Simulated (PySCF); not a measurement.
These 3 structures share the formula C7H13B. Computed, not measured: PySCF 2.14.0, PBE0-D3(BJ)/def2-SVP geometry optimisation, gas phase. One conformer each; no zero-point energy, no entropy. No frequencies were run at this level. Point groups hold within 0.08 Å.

Question: Order them by energy at this level, lowest first, and give relative energies in kcal/mol.
A. `[BH2:1][CH2:2][C@H:3]1[CH2:4][CH2:5][C:6](=[CH2:7])[CH2:8]1` with H–B1–C2–C3 -19° and 165°, B1–C2–C3–C4 171°, C2–C3–C4–C5 166°, C3–C4–C5–C6 -33°, C4–C5–C6–C7 -168°, C5–C6–C8–C3 13°
B. `[CH3:1]/[CH:2]=[CH:3]/[CH:4]=[CH:5]/[B:6]([CH3:7])[CH3:8]` with C2–C3–C4–C5 180°
C. `[CH2:1]=[CH:2][C@H:3]1[BH:4][CH2:5][CH2:6][CH2:7][CH2:8]1` with C1–C2–C3–B4 103°, C2–C3–B4–C5 156°, C3–B4–C5–C6 -23°, B4–C5–C6–C7 40°, C5–C6–C7–C8 -59°

Answer: B (0.0), C (2.9), A (14.0).

```
           SMILES      E (Eh)  E rel (kcal/mol)  dipole (D)  point group       A, B, C (MHz)
  C/C=C/C=C/B(C)C  -298.83144               0.0        1.92      near Cs  6263, 661.6, 605.1
  C=C[C@H]1BCCCC1  -298.82675               2.9        0.95           C1    4162, 1284, 1058
BC[C@H]1CCC(=C)C1  -298.80914              14.0        0.93           C1    4172, 1279, 1038
```

As an exercise, what shares would exp(−E/RT) give at 2000 K from these electronic energies alone (no entropy, no degeneracies)?

RT = 3.974 kcal/mol: C/C=C/C=C/B(C)C 66.4 %, C=C[C@H]1BCCCC1 31.6 %, BC[C@H]1CCC(=C)C1 2.0 %.

Timing: 3 timed runs behind this (PBE0-D3(BJ)/def2-SVP geometry optimisation; inputs of 21 atoms) took 56 to 94 s of wall time each, on one thread of Arm Neoverse N1 or Intel Xeon 6975P-C. The hosts were shared, so the times are rough.
